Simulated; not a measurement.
Abridged output of a molecular run:

```
Functional definition: HF
  name "HF"
  cite "Fock, Z. Phys. 61, 126 (1930) doi:10.1007/BF01340294"
  parent pbe
  exchange = exact_x
  correlation = 0
1619 factors; integrals over basis functions are off by at most 1.1e-3 eV
mean field evaluation 1: about -24266.8122 eV, gradient 4.5e1 eV
mean field evaluation 2: about -24267.2036 eV, gradient 4.6e1 eV
mean field evaluation 4: about -24271.6459 eV, gradient 4.3e0 eV
mean field evaluation 8: about -24271.7391 eV, gradient 4.4e-1 eV
mean field -24271.73959534 eV, -891.9699781526 hartree, gradient 6.6e-6 eV, S^2 0.000000; 0 other end points of the search recorded, 0 dependent functions left out
14 core orbitals not correlated: weight in the atoms' cores, before any rotation towards them, 1.000 or more for the frozen orbitals, at most 0.000 for the correlated occupied ones
reference -24271.73959534 eV, -891.9699781526 hartree; 18, 18 occupied and 232, 232 virtual orbitals, 1619 factors
second order -30.50051771 eV of doubles, -0.00000000 eV of singles
cycle   1  -30.56312994 eV  change   -6.3e-2 eV  update   1.3e-1
cycle   2  -31.33297762 eV  change   -7.7e-1 eV  update   3.9e-2
cycle   3  -31.51235261 eV  change   -1.8e-1 eV  update   2.1e-2
cycle   4  -31.48803828 eV  change    2.4e-2 eV  update   4.8e-3
cycle   5  -31.48451225 eV  change    3.5e-3 eV  update   2.5e-3
cycle   6  -31.48641414 eV  change   -1.9e-3 eV  update   7.4e-4
cycle   7  -31.48615725 eV  change    2.6e-4 eV  update   3.0e-4
cycle   8  -31.48592604 eV  change    2.3e-4 eV  update   1.0e-4
cycle   9  -31.48596236 eV  change   -3.6e-5 eV  update   4.1e-5
cycle  10  -31.48600603 eV  change   -4.4e-5 eV  update   1.5e-5
perturbative correction -1.15247877 eV, -0.0423528137 hartree
Total energy: -24304.37808014 eV, -893.1694203461 hartree
```

Its atoms:

```xyz
10

F     1.7201   -1.2166    0.8633
C     0.5453   -1.0383    0.2163
F     0.2179   -2.2459   -0.2986
O    -0.4186   -0.6658    1.1327
Si   -1.0544    0.8233    0.6312
Si    0.5006    0.4588   -1.0526
H    -0.8259    1.8675    1.6594
H    -2.5076    0.7109    0.3563
H     0.0607    0.0690   -2.4138
H     1.7620    1.2372   -1.0942
```

Which basis set was used?
A. def2-SVP
B. def2-QZVPP
C. cc-pV(D+d)Z
D. def2-TZVPP

D. It gives 264 functions.

Write the keys of the input that set method, charge and spin (a neutral closed shell needs none for the last two).


```yaml
correlation: {method: ccsd_t}
```

Wall-clock time of a run on this molecule (10 atoms): CCSD(T)/def2-TZVPP single point, 5 min. It ran on 4 threads of Arm Neoverse V1. The host was shared with other jobs. The program was a development build.
